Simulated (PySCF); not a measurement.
IK, triplet, at the geometry of the source list (a higher spin typed on purpose: for a closed-shell molecule this is an excited state) (core potentials on I); B3LYP/def2-SVP, IEF-PCM(dichloromethane) in PySCF.

Here is a job for PySCF.
```python
from pyscf import gto, scf, dft, solvent

mol = gto.M(
    atom='''
K    -1.037500   -0.777500   -0.902300
I     1.037500    0.777500    0.902300
''',
    basis='def2-svp',
    ecp={'I': 'def2-svp'},
    charge=0,
    spin=2,
    verbose=4,
)

mf = dft.UKS(mol)
mf.xc = 'b3lyp'
mf = mf.PCM()
mf.with_solvent.method = 'IEF-PCM'
mf.with_solvent.eps = 8.93
mf.kernel()
```

Predict the main parts of the log of this PySCF run.


```
PySCF version 2.14.0

[INPUT] verbose = 4
[INPUT] num. atoms = 2
[INPUT] num. electrons = 44
[INPUT] charge = 0
[INPUT] spin (= nelec alpha-beta = 2S) = 2
[INPUT] symmetry False subgroup None
[INPUT] Mole.unit = angstrom
[INPUT] Symbol           X                Y                Z      unit          X                Y                Z       unit  Magmom
[INPUT]  1 K     -1.037500000000  -0.777500000000  -0.902300000000 AA   -1.960590854236  -1.469262061849  -1.705099882195 Bohr   0.0
[INPUT]  2 I      1.037500000000   0.777500000000   0.902300000000 AA    1.960590854236   1.469262061849   1.705099882195 Bohr   0.0

nuclear repulsion = 79.5654351619638
number of shells = 20
number of NR pGTOs = 112
number of NR cGTOs = 50
basis = def2-svp
ecp = {'I': 'def2-svp'}

******** <class 'pyscf.solvent._attach_solvent.PCMUKS'> ********
method = PCMUKS
initial guess = minao
damping factor = 0
level_shift factor = 0
DIIS = <class 'pyscf.scf.diis.CDIIS'>
diis_start_cycle = 1
diis_space = 8
diis_damp = 0
SCF conv_tol = 1e-09
SCF conv_tol_grad = None
SCF max_cycles = 50
direct_scf = True
direct_scf_tol = 1e-13
number electrons alpha = 23  beta = 21
XC library pyscf.dft.libxc version 7.1.2
    S. Lehtola, C. Steigemann, M. J. T. Oliveira, and M. A. L. Marques,  SoftwareX 7, 1–5 (2018)
XC functionals = b3lyp
    P. J. Stephens, F. J. Devlin, C. F. Chabalowski, and M. J. Frisch,  J. Phys. Chem. 98, 11623 (1994)
radial grids:
    Treutler-Ahlrichs [JCP 102, 346 (1995); DOI:10.1063/1.469408] (M4) radial grids

becke partition: Becke, JCP 88, 2547 (1988); DOI:10.1063/1.454033
pruning grids: <function nwchem_prune>
grids dens level: 3
symmetrized grids: False
atomic radii adjust function: <function treutler_atomic_radii_adjust>
small_rho_cutoff = 0
******** <class 'pyscf.solvent.pcm.PCM'> (In testing) ********

WARN: PCM is an experimental feature. It is still in testing.
Features and APIs may be changed in the future.

lebedev_order = 29 (302 grids per sphere)
eps = 8.93
frozen = False
Set gradient conv threshold to 3.16228e-05
tot grids = 42000
PCM E_diel = -0.271773721471355
Solvent Energy = -0.271773721471355
init E= -866.76546405187

PCM E_diel = -0.103131813988875
Solvent Energy = -0.103131813988875
cycle= 1 E= -895.121315116012  delta_E= -28.4  |g|= 2.11  |ddm|= 6.83

PCM E_diel = -1.49101319302783
Solvent Energy = -1.49101319302783
cycle= 2 E= -892.91456267181  delta_E= 2.21  |g|= 2.08  |ddm|= 7.58

PCM E_diel = -0.00484667133058485
Solvent Energy = -0.00484667133058485
cycle= 3 E= -897.47804761042  delta_E= -4.56  |g|= 0.389  |ddm|= 5.24

PCM E_diel = -0.00187262546384012
Solvent Energy = -0.00187262546384012
cycle= 4 E= -897.602225877108  delta_E= -0.124  |g|= 0.0558  |ddm|= 1.45

PCM E_diel = -0.00240945565500781
Solvent Energy = -0.00240945565500781
cycle= 5 E= -897.606486983044  delta_E= -0.00426  |g|= 0.0254  |ddm|= 0.366

PCM E_diel = -0.00288613821853489
Solvent Energy = -0.00288613821853489
cycle= 6 E= -897.607571479518  delta_E= -0.00108  |g|= 0.00997  |ddm|= 0.136

PCM E_diel = -0.00342111923291193
Solvent Energy = -0.00342111923291193
cycle= 7 E= -897.607980836309  delta_E= -0.000409  |g|= 0.00381  |ddm|= 0.103

PCM E_diel = -0.00411548422233745
Solvent Energy = -0.00411548422233745
cycle= 8 E= -897.608150812091  delta_E= -0.00017  |g|= 0.00114  |ddm|= 0.0985

PCM E_diel = -0.00430024313417658
Solvent Energy = -0.00430024313417658
cycle= 9 E= -897.6081611461  delta_E= -1.03e-05  |g|= 0.000356  |ddm|= 0.0204

PCM E_diel = -0.00435414476788708
Solvent Energy = -0.00435414476788708
cycle= 10 E= -897.608161869582  delta_E= -7.23e-07  |g|= 6.83e-05  |ddm|= 0.00643

PCM E_diel = -0.00435486700924264
Solvent Energy = -0.00435486700924264
cycle= 11 E= -897.608161880667  delta_E= -1.11e-08  |g|= 1.74e-05  |ddm|= 0.000422

PCM E_diel = -0.00435492685944197
Solvent Energy = -0.00435492685944197
cycle= 12 E= -897.608161884553  delta_E= -3.89e-09  |g|= 1.49e-05  |ddm|= 0.000195

PCM E_diel = -0.00435491002398414
Solvent Energy = -0.00435491002398414
cycle= 13 E= -897.608161888931  delta_E= -4.38e-09  |g|= 1.2e-05  |ddm|= 0.000259

PCM E_diel = -0.00435500747909009
Solvent Energy = -0.00435500747909009
cycle= 14 E= -897.608161896557  delta_E= -7.63e-09  |g|= 2.32e-06  |ddm|= 0.000907

PCM E_diel = -0.00435496380253698
Solvent Energy = -0.00435496380253698
cycle= 15 E= -897.608161896728  delta_E= -1.71e-10  |g|= 1.86e-06  |ddm|= 0.000104

PCM E_diel = -0.00435496600341936
Solvent Energy = -0.00435496600341936
Extra cycle  E= -897.608161896782  delta_E= -5.41e-11  |g|= 1.84e-06  |ddm|= 2.32e-05
converged SCF energy = -897.608161896782  <S^2> = 2.0013333  2S+1 = 3.0008888
```
